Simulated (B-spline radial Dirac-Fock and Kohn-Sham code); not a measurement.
# Np⁵²⁺: scattering cross sections and density moments

System: neptunium as Np⁵²⁺, configuration [Kr] 4d5.

Level of theory: relativistic Hartree-Fock (Dirac-Fock) wave functions, averaged over the configuration; a radial B-spline solver.

```
Sum of ⟨r⟩                          : 6.889 bohr
Sum of ⟨r²⟩                         : 1.791 bohr²
Sum of ⟨1/r⟩                        : 702.85 per bohr
Langevin diamagnetic susceptibility : -1.42 × 10⁻⁶ cm³/mol
Lamb shielding (α²/3)Σ⟨1/r⟩         : 12480 ppm
```

Coherent scattering is the Thomson cross section weighted by f₀², without anomalous dispersion; incoherent scattering is Klein-Nishina weighted by S. The Lamb formula is the non-relativistic shielding expression. Electron correlation is left out. A dash stands where the photon energy is too low for the approximation behind that column; near and below the binding energies the other columns are rough too.

| hν (keV) | coherent (b) | incoherent (b) | incoherent per electron (b) |
| --- | --- | --- | --- |
| 1 | 1116 | – | – |
| 2 | 1109 | – | – |
| 8.0478 | 984.0 | – | – |
| 10 | 923.4 | – | – |
| 17.4793 | 682.3 | 4.453 | 0.109 |
| 50 | 222.3 | 10.98 | 0.268 |
| 100 | 79.37 | 13.80 | 0.337 |
| 500 | 4.796 | 11.15 | 0.272 |

Incoherent scattering overtakes coherent scattering between 100 and 500 keV.

Values without a named source are computed, but for edge energies of neutral atoms, which are taken from tables.
